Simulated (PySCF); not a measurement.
**Computed properties of C₃H₅N₃, SMILES C(/N=C\CN)#N**

C3H5N3, SMILES C(/CN)=N/C#N. Coordinates come from a B3LYP-D3(BJ)/def2-SVP optimisation. The structure was generated by enumeration; whether it is a known compound was not checked. Other conformers were not sampled. All values are computed for the isolated molecule unless a solvent is named; none is compared with measurement here.

**Structure.** All 27 harmonic modes at B3LYP-D3(BJ)/def2-SVP (PySCF) are real, so it is a minimum. With heavy atoms numbered as in [N:1]#[C:2]/[N:3]=[CH:4]\[CH2:5][NH2:6], the shortest bond between them is N1–C2 at 1.166 Å and the longest C4–C5 at 1.507 Å.

**Vibrations.** The strongest infrared lines (harmonic, unscaled, degenerate partners summed) lie at 795 cm⁻¹ (232 km/mol, H 70 %, N 26 %), 1723 cm⁻¹ (121 km/mol, C 54 %, N 43 %), 2323 cm⁻¹ (60 km/mol, C 63 %, N 37 %). The softest mode is at 34 cm⁻¹ and the zero-point energy is 53.4 kcal/mol.

**Electronic structure.** HF/def2-TZVP (PySCF) places the frontier levels at -11.09 and 1.78 eV, a gap of 12.87 eV, and gives a dipole moment of 5.73 D and a mean polarisability of 53.9 bohr³. PBE/def2-TZVP (PySCF) at the same geometry gives -6.21 and -3.14 eV, so its gap is 9.80 eV narrower. An orbital gap is neither the optical nor the fundamental gap.

**Excitations.** TDA-M06-2X/def2-SVPD (PySCF) has S1 at 4.00 eV (310 nm, f = 0.004, weak); the most intense of the 10 singlets computed lies at 6.47 eV (f = 0.19). T1 (TDA) is at 3.58 eV, 0.42 eV under S1. TDA-PBE/def2-SVPD (PySCF) puts S1 at 3.40 eV. No vertical singlet excitation falls in the visible range (under 3.1 eV).

**NMR.** GIAO shifts at KT2/pcSseg-1 (PySCF) (non-relativistic, atoms alike by connectivity averaged): ¹³C from 54.1 to 180.8 ppm against TMS; ¹H from 0.8 to 7.7 ppm against TMS.

**Solvation.** SMD-PBE0/def2-SVP (PySCF) gives -9.7 kcal/mol in water, -11.6 kcal/mol in dimethylsulfoxide, -7.3 kcal/mol in toluene (1 M in both phases, gas-phase geometry); of these solvents dimethylsulfoxide holds the molecule best.
